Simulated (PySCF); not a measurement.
C$_{7}$H$_{5}$N, charge +1, doublet (typed; the unrestricted solution is spin-contaminated), at a GFN2-xTB geometry (a state made from the parent by changing its charge; the spin is typed, not shown lowest).

PySCF was given this input:
```python
from pyscf import gto, scf, mp

mol = gto.Mole()
mol.atom = '''
    N     3.09447207    0.54569994    0.08552880
    C     1.97027113    0.34405098    0.09827211
    C     0.58290560    0.10911407   -0.06534538
    C    -0.29752988    1.20037873    0.01070762
    C    -1.64940850    0.93943794    0.12467921
    C    -2.09840019   -0.37517664    0.00812351
    C    -1.22169602   -1.45682642   -0.06125818
    C     0.13389680   -1.21669448   -0.17684443
    H     0.07376209    2.21515404    0.03562928
    H    -2.34191656    1.75993276    0.25167831
    H    -3.15939126   -0.55266667   -0.14507906
    H    -1.58608738   -2.47460941   -0.07689969
    H     0.83209500   -2.03341530   -0.29403714
'''
mol.basis = 'def2-svp'
mol.charge = 1
mol.spin = 1
mol.verbose = 4
mol.build()

mf = scf.UHF(mol)
mf.kernel()

pt = mp.MP2(mf)
pt.kernel()
print('E(MP2) = %.10f' % pt.e_tot)
```

Estimate the MP2 correlation energy that MP2/def2-SVP run with PySCF returns for this input.

-1.0095 Eh

Give the nuclear repulsion energy at the level MP2/def2-SVP.

301.6052 Eh

Estimate the number of basis functions that MP2/def2-SVP returns for this input.

137

What SCF-reference Mulliken (on the basis functions themselves) charges in atom order does MP2/def2-SVP give?

N1 0.06, C2 0.03, C3 -0.09, C4 0.10, C5 -0.02, C6 0.14, C7 -0.02, C8 0.10, H9 0.13, H10 0.13, H11 0.15, H12 0.13, H13 0.13

These values belong to the state on which the SCF converged, which isn't shown to be the lowest.
